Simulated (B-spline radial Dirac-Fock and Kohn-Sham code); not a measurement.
# Energy-loss ionisation edge M1 (3s) of Am

System: the Am atom in the configuration [Rn] 5f7 7s2. Model: the first Born approximation with generalised oscillator strengths from a Dirac-Hartree-Slater potential (longitudinal and transverse terms; continuum final states only, so no white lines or fine structure). Program: a radial atomic solver. The edge is taken at 6133.0 eV (tabulated value).

Edge shape dσ/dE in barn per eV:

| E − edge (eV) | 60 kV, 10 mrad | 120 kV, 20 mrad | 300 kV, 10 mrad |
| --- | --- | --- | --- |
| 1 | 0.000720 | 0.00526 | 0.00414 |
| 3 | 0.000699 | 0.00515 | 0.00408 |
| 6 | 0.000683 | 0.00505 | 0.00402 |
| 10 | 0.000672 | 0.00497 | 0.00395 |
| 15 | 0.000665 | 0.00491 | 0.00390 |
| 20 | 0.000662 | 0.00488 | 0.00388 |
| 30 | 0.000660 | 0.00487 | 0.00387 |
| 40 | 0.000657 | 0.00486 | 0.00386 |
| 50 | 0.000653 | 0.00483 | 0.00384 |
| 65 | 0.000645 | 0.00478 | 0.00380 |
| 80 | 0.000638 | 0.00472 | 0.00376 |
| 100 | 0.000630 | 0.00467 | 0.00371 |
| 125 | 0.000619 | 0.00460 | 0.00366 |
| 150 | 0.000608 | 0.00452 | 0.00360 |
| 200 | 0.000588 | 0.00438 | 0.00349 |
| 250 | 0.000569 | 0.00425 | 0.00338 |
| 300 | 0.000550 | 0.00412 | 0.00328 |

For the first setting the maximum lies 1 eV above the edge. The intensity 300 eV above the edge is 76 % of the maximum.

Values without a named source are computed, but for edge energies of neutral atoms, which are taken from tables.
